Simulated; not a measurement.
Results of a calculation; reference values are marked as such.
Species: Pu47+. Configuration: [Kr] 4d10 4f1.

Level of theory: Dirac Kohn-Sham, LB94 model potential, spin-unpolarised, spherical densities, finite nucleus; open shells fill j = l - 1/2 first; Fermi nuclear charge, rms radius 5.8948 fm (a radial shooting solver on a logarithmic mesh with Libxc functionals).

Energy parts (hartree):
| part | energy |
|---|---|
| kinetic | 35306.8910 |
| electron-nucleus | -69454.4047 |
| Hartree | 6332.2402 |
(The LB94 potential has no energy functional, so no total or exchange-correlation energy is given.)

Orbitals (lengths in bohr, moments of r in powers of bohr):
| orbital | occ. | eigenvalue (hartree) | <1/r> | <r> | <r^2> |
|---|---|---|---|---|---|
| 1s1/2 | 2 | -4572.843 | 127.4 | 0.01321 | 0.0002459 |
| 2s1/2 | 2 | -927.3298 | 32.39 | 0.05461 | 0.003606 |
| 2p1/2 | 2 | -899.3088 | 32.44 | 0.04402 | 0.002465 |
| 2p3/2 | 4 | -741.6015 | 23.40 | 0.05454 | 0.003626 |
| 3s1/2 | 2 | -295.2901 | 11.83 | 0.1415 | 0.02305 |
| 3p1/2 | 2 | -282.3348 | 11.76 | 0.1326 | 0.02061 |
| 3p3/2 | 4 | -245.3031 | 9.388 | 0.1508 | 0.02640 |
| 3d3/2 | 4 | -224.6076 | 9.269 | 0.1299 | 0.01974 |
| 3d5/2 | 6 | -217.1658 | 8.802 | 0.1352 | 0.02126 |
| 4s1/2 | 2 | -127.6862 | 5.405 | 0.2928 | 0.09673 |
| 4p1/2 | 2 | -121.8412 | 5.332 | 0.2883 | 0.09455 |
| 4p3/2 | 4 | -110.4816 | 4.502 | 0.3180 | 0.1146 |
| 4d3/2 | 4 | -101.2383 | 4.383 | 0.3064 | 0.1077 |
| 4d5/2 | 6 | -98.99067 | 4.218 | 0.3145 | 0.1132 |
| 4f5/2 | 1 | -87.90640 | 4.046 | 0.2855 | 0.09258 |
| 4f7/2 | 0 | -87.21437 | 3.986 | 0.2890 | 0.09475 |

The highest occupied level is 4f5/2 at -2392.1 eV. The electron density at the nucleus is 7.244e+06 e/bohr^3. Summed over all electrons, <r^2> = 2.470 bohr^2, which gives a Langevin (diamagnetic) susceptibility term of -1.96 x 10^-6 cm^3/mol. The density falls to 0.001 e/bohr^3 at r = 0.90 bohr.

Run time: the run behind this took 0.12 s of wall time on one thread (processor not recorded).
